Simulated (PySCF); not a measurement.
A side-by-side comparison of computed properties.

First species: 2-chlorothiazole, C₃H₂ClNS.
Bonds: Cl1–C2, C2–N3 (aromatic), N3–C4 (aromatic), C4–C5 (aromatic), C5–S6 (aromatic), C2–S6 (aromatic). Hydrogens: H7 on C4; H8 on C5.

Second species: CH₅ClGeS.
SMILES with atom numbers: `[CH3:1][S:2][GeH2:3][Cl:4]` (hydrogens: H5, H6, H7 on C1; H8, H9 on Ge3)

Structure used (PBE0-D3(BJ)/def2-SVP), in Å, numbered top down from 1:
```
atom  x, y, z in Å
C1    -1.4470   -0.3244   -0.3287
S2    -0.1292   -0.9343   -1.4290
Ge3    1.5727   -0.8392   -0.0369
Cl4    1.1457   -2.0535    1.7130
H5    -1.5129   -0.9422    0.5773
H6    -2.3866   -0.4115   -0.8905
H7    -1.2916    0.7291   -0.0563
H8     1.7898    0.5787    0.5134
H9     2.7926   -1.4299   -0.7509
```

Levels: B3LYP/def2-SVPD for dipole moment, HOMO energy, LUMO energy, HOMO–LUMO gap, static isotropic polarisability and electronic spatial extent ⟨r²⟩ about the centre of nuclear charge; TDDFT B3LYP/def2-SVPD for lowest singlet excitation; PBE0-D3(BJ)/def2-SVP for rotational constant A and rotational constant C. Geometries: PBE0-D3(BJ)/def2-SVP. Each structure is a single optimised conformer of the isolated species, non-relativistic unless stated; the electronic structure was computed with PySCF and density fitting.

The conformers computed, where there is a choice (atom-mapped SMILES and torsion angles):
- `[CH3:1][S:2][GeH2:3][Cl:4]`: C1–S2–Ge3–Cl4 58°

Values for the first species:

| Property | Result |
| --- | --- |
| Dipole moment | 2.42 D |
| HOMO energy | -7.12 eV |
| LUMO energy | -1.44 eV |
| HOMO–LUMO gap | 5.68 eV |
| Lowest singlet excitation | 5.26 eV |
| Static isotropic polarisability | 72.5 au |
| Electronic spatial extent ⟨r²⟩ about the centre of nuclear charge | 759 bohr² |
| Rotational constant A | 5.480 GHz |
| Rotational constant C | 1.437 GHz |

Task: Estimate the same properties for the second species, and the change in each.

Result: 
```json
{"property": "dipole moment", "first": "2.42 D", "second": "1.71 D", "second less first": "-0.71 D"}
{"property": "HOMO energy", "first": "-7.12 eV", "second": "-7.03 eV", "second less first": "+0.09 eV"}
{"property": "LUMO energy", "first": "-1.44 eV", "second": "-1.05 eV", "second less first": "+0.39 eV"}
{"property": "HOMO–LUMO gap", "first": "5.68 eV", "second": "5.98 eV", "second less first": "+0.30 eV"}
{"property": "lowest singlet excitation", "first": "5.26 eV", "second": "4.95 eV", "second less first": "-0.31 eV"}
{"property": "static isotropic polarisability", "first": "72.5 au", "second": "80.3 au", "second less first": "+7.8 au"}
{"property": "electronic spatial extent ⟨r²⟩ about the centre of nuclear charge", "first": "759 bohr²", "second": "842 bohr²", "second less first": "+83 bohr²"}
{"property": "rotational constant A", "first": "5.480 GHz", "second": "4.078 GHz", "second less first": "-1.402 GHz"}
{"property": "rotational constant C", "first": "1.437 GHz", "second": "1.392 GHz", "second less first": "-0.045 GHz"}
```

On the first: No computed singlet falls in the visible range (750 to 380 nm, 1.65 to 3.26 eV); S1 lies 2.00 eV above its blue end. S1 lies 0.42 eV below the HOMO–LUMO gap; its leading configuration is HOMO→LUMO, weight 0.94.

On the second: The dipole matches unit charges of opposite sign 0.36 Å apart (1 e·Å = 4.8032 D). The principal polarisabilities are 68.3, 79.6 and 93.0 au; their mean is the isotropic value. The calculation is non-relativistic and has no spin–orbit coupling, an omission that weighs most on germanium.

Wall-clock times with 8 to 9 atoms in the input: TDDFT B3LYP/def2-SVPD (2 runs), 17 to 37 s each; PBE0-D3(BJ)/def2-SVP geometry optimisation (2 runs), 28 to 59 s each. They ran on one thread of Arm Neoverse V1 or Arm Neoverse V2 (where recorded). Each time covers all that its run computed. Some hosts were shared with other jobs.
